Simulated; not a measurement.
Reactions of C₂H₉FSi₂ (`C[SiH2]C[SiH2]F`).

Isolated molecules relaxed with PBE0-D4/def2-TZVP; ΔE leaves out vibrations. CBS: MP2 limit from def2 TZ/QZ plus the TZ coupled-cluster correction, frozen cores. This one scheme is used for every species. DFT in def2-TZVPP. B3LYP here is the variant with VWN-RPA as its local correlation; programs differ in this. def2 core potentials past Kr. For Ge, Nb, Te outer-core shells are correlated without core-valence functions, which leaves a few kJ/mol of doubt a bond. Scalar relativity is left out up to krypton. One conformer a species, not always the lowest.

```json
{"reaction": "`C[SiH2]C[SiH2]F` + `[CH3][AlH][Te][SiH3]` → `C[SiH2][Te][SiH3]` + `[CH3][AlH][CH2][SiH2]F`", "CCSD(T)/CBS(def2) (kJ/mol)": "54"}
{"reaction": "`C[SiH2]C[SiH2]F` + `CC(=O)[O][GeH3]` → `CC(=O)O[SiH2]F` + `C[SiH2][CH2][GeH3]`", "CCSD(T)/CBS(def2) (kJ/mol)": "?"}
{"reaction": "`C[SiH2]C[SiH2]F` + `[O]=[Nb]([OH])([OH])[F]` → `C[SiH2]C[SiH2]O` + `[O]=[Nb]([OH])([F])[F]`", "CCSD(T)/CBS(def2) (kJ/mol)": "?"}
{"reaction": "`C[SiH2]C[SiH2]F` → `CC[SiH2][SiH2]F`", "CCSD(T)/CBS(def2) (kJ/mol)": "76"}
{"reaction": "`C[SiH2]C[SiH2]F` → `CC[SiH2]F` + `[SiH2]`", "CCSD(T)/CBS(def2) (kJ/mol)": "295"}
{"reaction": "`C[SiH2]C[SiH2]F` + `N[SiH2][SiH3]` → `F[SiH2]N[SiH2][SiH3]` + `C[SiH2]C`", "CCSD(T)/CBS(def2) (kJ/mol)": "-69"}
{"reaction": "`C[SiH2]C[SiH2]F` + `F[SiH](F)S` → `F[SiH2]S[SiH](F)F` + `C[SiH2]C`", "CCSD(T)/CBS(def2) (kJ/mol)": "-56"}
{"reaction": "`C[SiH2]C[SiH2]F` → `CC(F)[SiH2][SiH3]`", "CCSD(T)/CBS(def2) (kJ/mol)": "?"}
{"reaction": "`C[SiH2]C[SiH2]F` + `O[SiH2]S` → `CS[SiH2]O` + `F[SiH2]C[SiH3]`", "CCSD(T)/CBS(def2) (kJ/mol)": "58"}
{"reaction": "`C[SiH2]C[SiH2]F` → `C[SiH2]C` + `F[SiH]`", "CCSD(T)/CBS(def2) (kJ/mol)": "217"}
```

**Question.** Fill in the missing values. (An estimate is asked.)

**Answer.** Computed: `C[SiH2]C[SiH2]F` + `CC(=O)[O][GeH3]` → `CC(=O)O[SiH2]F` + `C[SiH2][CH2][GeH3]`: -46.1 kJ/mol; `C[SiH2]C[SiH2]F` + `[O]=[Nb]([OH])([OH])[F]` → `C[SiH2]C[SiH2]O` + `[O]=[Nb]([OH])([F])[F]`: +17.7 kJ/mol; `C[SiH2]C[SiH2]F` → `CC(F)[SiH2][SiH3]`: +287.8 kJ/mol.

Largest T1 diagnostic: 0.022, for `[O]=[Nb]([OH])([OH])[F]`.

Wall times of runs on species here (3 to 15 atoms): PBE0-D4/def2-TZVPP single point (23 runs), 0.25 to 10 s each on 2 to 4 threads, plus one NVIDIA H100 GPU for 2 of the runs; CCSD(T)/def2-TZVPP single point (23 runs), 0.35 s to 15 min each on 2 to 4 threads, plus one NVIDIA H100 GPU for 4 of the runs. They ran on various AMD EPYC, Arm Neoverse and Intel Xeon processors (where recorded). Some hosts and some GPUs were shared with other jobs. The program was a development build.
